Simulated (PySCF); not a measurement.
# Finite-field polarisability of O⁺ (oxygen, charge +1)

[He] 2s2 2p3, high-spin 4S determinant. All numbers are calculated (PySCF 2.14, no relativity, point nucleus, in aug-cc-pwCVTZ (7s6p4d2f, 59 functions)). Frozen: 1s2. Energy changes in a uniform field (μhartree):

| axis | F (au) | HF | MP2 | CCSD | CCSD(T) |
| --- | --- | --- | --- | --- | --- |
| x | 0.0087 | -100.068 | -96.768 | -96.979 | -97.093 |
| x | 0.0174 | -400.302 | -387.124 | -387.966 | -388.423 |

**Question.** Derive α along x at CCSD(T) from the two fields.

**Answer.** With ΔE = −αF²/2 − γF⁴/24, α = −(16 ΔE(F) − ΔE(2F))/(6F²) = 2.565 bohr³.

**Question.** And the mean polarisability at each level?

**Answer.** HF 2.644, MP2 2.557, CCSD 2.562, CCSD(T) 2.565 bohr³.
